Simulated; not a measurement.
Input (B3LYP-D3(BJ)/def2-TZVP):

Input:
```yaml
crystal:
  periodic: [false, false, false]
  atoms:
    - {symbol: Zn, position_ang: [-1.01826013, -1.10228194, -0.79750854]}
    - {symbol: S, position_ang: [0.05772918, 0.90169946, 0.03712359]}
    - {symbol: H, position_ang: [0.90756017, 0.22575398, 0.79461693]}
basis:
  gaussian:
    orbitals: def2-TZVP
hamiltonian:
  xc: b3lyp
  dispersion: d3bj
magnetization: {spin_polarized: true, initial_magnetization: 1}
relax: {f_tol: 0.002, max_steps: 150}
```

Output:

```
Functional definition: B3LYP
integrals: 0.03 GiB planned
737 factors; integrals over basis functions are off by at most 3.7e-4 eV
mean field: 0.46 GiB planned
mean field evaluation 1: about -59270.9474 eV, gradient 2.5e1 eV
mean field evaluation 2: about -59260.3661 eV, gradient 5.8e1 eV
mean field evaluation 4: about -59273.5741 eV, gradient 2.2e0 eV
mean field evaluation 8: about -59273.6393 eV, gradient 1.3e-1 eV
mean field evaluation 16: about -59273.6394 eV, gradient 4.5e-5 eV
mean field -59273.63942956 eV, -2178.2660719206 hartree, gradient 4.5e-5 eV, S^2 0.755148; 0 other end points of the search recorded, 0 dependent functions left out
the calculation of the forces begins
reference -59273.63962166 eV, -2178.2660789799 hartree; 24, 23 occupied and 67, 68 virtual orbitals, 737 factors
relax step   1: F+E_penalty+E_count = -59273.75299521 eV  Δ(F+E_penalty+E_count) = +0.000e0 eV  max|allowed force component| = 6.870e-1 eV/Å  Δτ_max = 0.0000 Å  (32 SCF iters, accepted)
these checks for a lower state are left out or cut short: starts, cluster_reference, orbital_swaps, neighbouring_geometries, increment
integrals: 0.03 GiB planned
737 factors; integrals over basis functions are off by at most 2.9e-4 eV
mean field: 0.46 GiB planned
mean field -59273.68804177 eV, -2178.2678583862 hartree, gradient 9.4e-6 eV, S^2 0.754254; 0 other end points of the search recorded, 0 dependent functions left out
the calculation of the forces begins
reference -59273.68823290 eV, -2178.2678654101 hartree; 24, 23 occupied and 67, 68 virtual orbitals, 737 factors
relax step   2: F+E_penalty+E_count = -59273.79863565 eV  Δ(F+E_penalty+E_count) = -4.564e-2 eV  max|allowed force component| = 3.339e-1 eV/Å  Δτ_max = 0.1072 Å  (35 SCF iters, accepted)
these checks for a lower state are left out or cut short: starts, cluster_reference, orbital_swaps, neighbouring_geometries, increment
integrals: 0.03 GiB planned
737 factors; integrals over basis functions are off by at most 2.9e-4 eV
mean field: 0.47 GiB planned
mean field evaluation 32: about -59273.7064 eV, gradient 1.9e-5 eV
mean field -59273.70635824 eV, -2178.2685315040 hartree, gradient 1.9e-5 eV, S^2 0.753762; 0 other end points of the search recorded, 0 dependent functions left out
the calculation of the forces begins
reference -59273.70654892 eV, -2178.2685385115 hartree; 24, 23 occupied and 67, 68 virtual orbitals, 737 factors
relax step   3: F+E_penalty+E_count = -59273.81559877 eV  Δ(F+E_penalty+E_count) = -1.696e-2 eV  max|allowed force component| = 1.491e-1 eV/Å  Δτ_max = 0.0419 Å  (36 SCF iters, accepted)
these checks for a lower state are left out or cut short: starts, cluster_reference, orbital_swaps, neighbouring_geometries, increment
integrals: 0.03 GiB planned
737 factors; integrals over basis functions are off by at most 2.9e-4 eV
mean field: 0.47 GiB planned
mean field -59273.70740980 eV, -2178.2685701484 hartree, gradient 1.9e-5 eV, S^2 0.753694; 0 other end points of the search recorded, 0 dependent functions left out
the calculation of the forces begins
reference -59273.70760034 eV, -2178.2685771504 hartree; 24, 23 occupied and 67, 68 virtual orbitals, 737 factors
relax step   4: F+E_penalty+E_count = -59273.81647965 eV  Δ(F+E_penalty+E_count) = -8.809e-4 eV  max|allowed force component| = 4.517e-2 eV/Å  Δτ_max = 0.0091 Å  (29 SCF iters, accepted)
these checks for a lower state are left out or cut short: starts, cluster_reference, orbital_swaps, neighbouring_geometries, increment
integrals: 0.03 GiB planned
737 factors; integrals over basis functions are off by at most 2.9e-4 eV
mean field: 0.47 GiB planned
mean field -59273.70753343 eV, -2178.2685746915 hartree, gradient 1.6e-5 eV, S^2 0.753683; 0 other end points of the search recorded, 0 dependent functions left out
the calculation of the forces begins
reference -59273.70772391 eV, -2178.2685816916 hartree; 24, 23 occupied and 67, 68 virtual orbitals, 737 factors
relax step   5: F+E_penalty+E_count = -59273.81657595 eV  Δ(F+E_penalty+E_count) = -9.630e-5 eV  max|allowed force component| = 2.839e-4 eV/Å  Δτ_max = 0.0023 Å  (29 SCF iters, accepted)
integrals: 0.03 GiB planned
737 factors; integrals over basis functions are off by at most 2.9e-4 eV
mean field: 0.47 GiB planned
mean field evaluation 64: about -59273.7075 eV, gradient 3.8e-4 eV
mean field -59273.70753343 eV, -2178.2685746915 hartree, gradient 1.6e-5 eV, S^2 0.753683; 1 other end points of the search recorded, 0 dependent functions left out
the calculation of the forces begins
reference -59273.70772391 eV, -2178.2685816916 hartree; 24, 23 occupied and 67, 68 virtual orbitals, 737 factors
Total energy: -59273.81676643 eV, -2178.2725889304 hartree
Atom 0 at    -0.957241    -1.038645    -0.748000 Å, force     0.000039     0.000173     0.000026 eV/Å
Atom 1 at     0.023018     0.881669     0.008257 Å, force    -0.000284    -0.000084    -0.000240 eV/Å
Atom 2 at     0.881252     0.182148     0.773976 Å, force     0.000245    -0.000089     0.000214 eV/Å
Dipole moment:    -0.076129    -0.375222    -0.048894 e Å
```

The spin state was set by rule; other spins were not relaxed.
